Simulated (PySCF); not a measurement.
## Atomic charges against the basis set

C₃H₆GeO.
Z-matrix (Å and degrees, PBE0-D3(BJ)/def2-SVP geometry), rows numbered from 1:
```
C 
C   1  1.3363
Ge  2  1.9387  1  123.39
C   3  2.0055  2  107.79  1  -109.41
O   4  1.2012  3  122.66  2  -103.55
H   1  1.0957  2  122.02  3    -1.76
H   1  1.0961  2  121.87  3   178.57
H   2  1.0971  1  118.97  3  -178.34
H   3  1.5363  2  111.80  1   132.34
H   3  1.5422  2  108.40  1     8.61
H   4  1.1273  3  116.99  2    74.66
```

PBE0 throughout (PySCF), one geometry, spherical d and f functions. One conformer (not necessarily the lowest) at the PBE0-D3(BJ)/def2-SVP geometry, without solvent, vibrations or thermal averaging. The calculation is non-relativistic, for germanium too. The first 7 of 10 kinds of atom are listed.

Mulliken charges (e):

```tsv
basis	functions	C1	C2	Ge3	C4	O5	H6	H7
STO-3G	44	-0.169	-0.218	+0.434	-0.025	-0.171	+0.075	+0.078
pcSseg-0	73	-0.368	-0.708	+0.747	-0.153	-0.428	+0.226	+0.234
6-31G	75	-0.314	-0.366	+0.469	+0.006	-0.349	+0.170	+0.171
6-31G*	100	-0.369	-0.192	-0.001	+0.144	-0.343	+0.181	+0.180
cc-pVDZ	113	-0.026	-0.236	+0.346	+0.019	-0.184	+0.051	+0.053
def2-SVP	118	-0.066	-0.248	+0.389	+0.015	-0.211	+0.061	+0.063
aug-cc-pVDZ	182	+0.736	+0.264	+0.216	+0.343	-0.442	-0.409	-0.328
def2-TZVP	208	-0.235	-0.261	+0.178	+0.025	-0.229	+0.132	+0.135
cc-pVTZ	247	-0.237	-0.240	+0.370	+0.068	-0.231	+0.124	+0.129
```

IAO charges (e):

```json
{"basis": "STO-3G", "functions": "44", "C1": "-0.257", "C2": "-0.400", "Ge3": "+0.729", "C4": "-0.146", "O5": "-0.166", "H6": "+0.124", "H7": "+0.131"}
{"basis": "pcSseg-0", "functions": "73", "C1": "-0.262", "C2": "-0.382", "Ge3": "+0.504", "C4": "-0.002", "O5": "-0.296", "H6": "+0.143", "H7": "+0.152"}
{"basis": "6-31G", "functions": "75", "C1": "-0.278", "C2": "-0.377", "Ge3": "+0.531", "C4": "+0.003", "O5": "-0.317", "H6": "+0.149", "H7": "+0.157"}
{"basis": "6-31G*", "functions": "100", "C1": "-0.267", "C2": "-0.373", "Ge3": "+0.535", "C4": "+0.051", "O5": "-0.343", "H6": "+0.144", "H7": "+0.150"}
{"basis": "cc-pVDZ", "functions": "113", "C1": "-0.272", "C2": "-0.377", "Ge3": "+0.559", "C4": "+0.045", "O5": "-0.333", "H6": "+0.144", "H7": "+0.152"}
{"basis": "def2-SVP", "functions": "118", "C1": "-0.263", "C2": "-0.374", "Ge3": "+0.567", "C4": "+0.045", "O5": "-0.334", "H6": "+0.140", "H7": "+0.148"}
{"basis": "aug-cc-pVDZ", "functions": "182", "C1": "-0.283", "C2": "-0.382", "Ge3": "+0.565", "C4": "+0.054", "O5": "-0.358", "H6": "+0.149", "H7": "+0.157"}
{"basis": "def2-TZVP", "functions": "208", "C1": "-0.281", "C2": "-0.388", "Ge3": "+0.580", "C4": "+0.052", "O5": "-0.357", "H6": "+0.148", "H7": "+0.156"}
{"basis": "cc-pVTZ", "functions": "247", "C1": "-0.281", "C2": "-0.387", "Ge3": "+0.580", "C4": "+0.049", "O5": "-0.353", "H6": "+0.149", "H7": "+0.156"}
```

Hirshfeld charges (e):

```tsv
basis	functions	C1	C2	Ge3	C4	O5	H6	H7
STO-3G	44	-0.064	-0.100	+0.296	+0.034	-0.127	+0.021	+0.024
pcSseg-0	73	-0.079	-0.134	+0.337	+0.045	-0.197	+0.041	+0.050
6-31G	75	-0.075	-0.136	+0.303	+0.050	-0.202	+0.049	+0.052
6-31G*	100	-0.075	-0.127	+0.266	+0.062	-0.204	+0.049	+0.051
cc-pVDZ	113	-0.081	-0.130	+0.310	+0.051	-0.192	+0.045	+0.050
def2-SVP	118	-0.081	-0.130	+0.311	+0.056	-0.200	+0.046	+0.051
aug-cc-pVDZ	182	-0.089	-0.141	+0.326	+0.048	-0.212	+0.049	+0.054
def2-TZVP	208	-0.087	-0.137	+0.322	+0.051	-0.212	+0.048	+0.053
cc-pVTZ	247	-0.085	-0.137	+0.323	+0.049	-0.206	+0.048	+0.053
```

ESP-fitted charges (e):

```tsv
basis	functions	C1	C2	Ge3	C4	O5	H6	H7
STO-3G	44	-0.309	-0.076	+0.206	+0.221	-0.252	+0.122	+0.114
pcSseg-0	73	-0.392	-0.238	+0.271	+0.349	-0.422	+0.190	+0.187
6-31G	75	-0.389	-0.188	+0.182	+0.383	-0.423	+0.186	+0.181
6-31G*	100	-0.400	-0.145	+0.105	+0.325	-0.368	+0.187	+0.179
cc-pVDZ	113	-0.370	-0.177	+0.234	+0.282	-0.349	+0.174	+0.169
def2-SVP	118	-0.361	-0.181	+0.235	+0.312	-0.371	+0.171	+0.166
aug-cc-pVDZ	182	-0.423	-0.170	+0.234	+0.320	-0.394	+0.193	+0.187
def2-TZVP	208	-0.434	-0.171	+0.244	+0.302	-0.382	+0.198	+0.191
cc-pVTZ	247	-0.410	-0.172	+0.242	+0.288	-0.371	+0.188	+0.183
```

Task: Which scheme is steadiest as the basis changes?

Result: Largest range over the bases for any column: Hirshfeld 0.09 e, ESP-fitted 0.17 e, IAO 0.23 e, Mulliken 1.10 e. Hirshfeld charges move least and Mulliken charges most, counted in e. Without the minimal STO-3G basis the ranges are Hirshfeld 0.07, ESP-fitted 0.17, IAO 0.08, Mulliken 1.10 e.

Task: How much do the charges still move between the two largest bases, def2-TZVP and cc-pVTZ?

Result: At most, over all atoms: Mulliken 0.192 e, IAO 0.004 e, Hirshfeld 0.006 e, ESP-fitted 0.024 e.

Task: What do the same runs give for the total energy, the frontier levels and the dipole moment?

Result: 
```
      basis  energy (Eh)  HOMO (eV)  LUMO (eV)  μ (D)
     STO-3G   -2243.2777      -3.85       2.33   1.26
   pcSseg-0   -2266.7674      -6.82      -1.44   2.77
      6-31G   -2269.1915      -6.67      -1.30   2.75
     6-31G*   -2269.3131      -6.61      -1.15   2.48
    cc-pVDZ   -2269.5835      -6.63      -1.23   2.33
   def2-SVP   -2269.2018      -6.73      -1.33   2.43
aug-cc-pVDZ   -2269.5994      -6.87      -1.58   2.58
  def2-TZVP   -2269.6806      -6.86      -1.52   2.54
    cc-pVTZ   -2269.7122      -6.81      -1.46   2.50
```

The dipole is fixed by the density alone, so its range of 1.51 D shows that the density itself changes with the basis, not only its division among atoms.

Cost: 9 timed runs behind this (inputs of 11 atoms) took 3.6 to 58 s of wall time each (median 13 s), on one thread of Arm Neoverse V1. Among them: PBE0/STO-3G NMR shielding, 3.6 s; PBE0/6-31G NMR shielding, 7 s; PBE0/6-31G* NMR shielding, 9.9 s; PBE0/cc-pVDZ NMR shielding, 14 s; PBE0/aug-cc-pVDZ NMR shielding, 35 s; PBE0/cc-pVTZ NMR shielding, 58 s. Each time covers all that its run computed. The hosts were shared with other jobs.
